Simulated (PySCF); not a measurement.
Input for PySCF:
```python
from pyscf import gto, scf, dft

mol = gto.M(
    atom='''
C    -0.01669866   -0.14473260    2.05451619
C    -0.00572650   -0.05021694    0.70569704
C     0.00420741    0.03413279   -0.51310411
C     0.01585773    0.13725248   -1.95067878
H    -0.94506085   -0.19981979    2.59400011
H     0.90273351   -0.16585290    2.61141141
H    -0.00059800    1.18728795   -2.25276024
H     0.91722312   -0.32377874   -2.35724285
H    -0.86013765   -0.35645090   -2.37399048
''',
    basis='6-31g*',
    spin=1,
    verbose=4,
)

mf = dft.UKS(mol)
mf.xc = 'b3lyp5'
mf = mf.density_fit(auxbasis='def2-universal-jkfit')
mf.kernel()
```

Problem. What does this run give for the nuclear repulsion energy, <S^2>, dipole moment, number of basis functions, HOMO energy, Mulliken (on the basis functions themselves) charges in atom order?

Solution. 
```yaml
nuclear_repulsion_energy: 94.5882 Eh
"<S^2>": 0.770
dipole_moment: 0.92 D
number_of_basis_functions: 66
HOMO energy: -5.03 eV
Mulliken (on the basis functions themselves) charges in atom order: C1 -0.53, C2 0.15, C3 0.08, C4 -0.57, H5 0.16, H6 0.16, H7 0.18, H8 0.18, H9 0.18
```

These values belong to the state on which the SCF converged, which isn't shown to be the lowest.
